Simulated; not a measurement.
Values are calculated unless marked as measured or tabulated.
Task: All-electron atom: Cf48+ in [Kr] 4d10 4f4. Level of theory: scalar-relativistic Kohn-Sham, BLYP, spin-polarised, spherical densities, finite nucleus; open shells are filled with parallel spins first (spin-orbit coupling, left out, can overturn this in heavy ions); Fermi nuclear charge, rms radius 5.84 fm (estimated from 0.836 A^(1/3) + 0.57 fm) (a radial shooting solver on a logarithmic mesh with Libxc functionals). Some entries of the table are withheld. Estimate them.

| orbital | occ. | eigenvalue (hartree) | <r> (bohr) |
|---|---|---|---|
| 1s down | 1 | -5060.248 | 0.01240 |
| 1s up | 1 | -5060.248 | 0.01240 |
| 2s up | 1 | -1034.976 | 0.05198 |
| 2s down | 1 | -1034.966 | 0.05198 |
| 2p up | 3 | -854.9240 | 0.04934 |
| 2p down | 3 | -854.9138 | 0.04934 |
| 3s up | 1 | -325.2921 | 0.1337 |
| 3s down | 1 | -325.0197 | 0.1337 |
| 3p up | 3 | -275.8290 | 0.1391 |
| 3p down | 3 | -275.5332 | 0.1390 |
| 3d up | 5 | -237.3824 | 0.1268 |
| 3d down | 5 | -237.1522 | 0.1267 |
| 4s up | 1 | -137.7576 | 0.2765 |
| 4s down | 1 | -137.3761 | 0.2767 |
| 4p up | 3 | -120.5125 | 0.2952 |
| 4p down | 3 | -120.1661 | 0.2955 |
| 4d up | 5 | -105.4447 | (1) |
| 4d down | 5 | -105.0977 | (2) |
| 4f up | 4 | -91.51228 | 0.2754 |
| 4f down | 0 | -91.09051 | 0.2759 |
| 5s up | 0 | -74.82825 | (3) |
| 5s down | 0 | -74.64829 | (4) |
| 5p up | 0 | -67.57686 | 0.5285 |
| 5p down | 0 | -67.42290 | 0.5296 |

Result: 
(1) 4d up <r> (bohr): 0.2971
(2) 4d down <r> (bohr): 0.2976
(3) 5s up <r> (bohr): 0.4938
(4) 5s down <r> (bohr): 0.4947

The calculation behind this needed 0.21 s of wall time on one thread (processor not recorded).
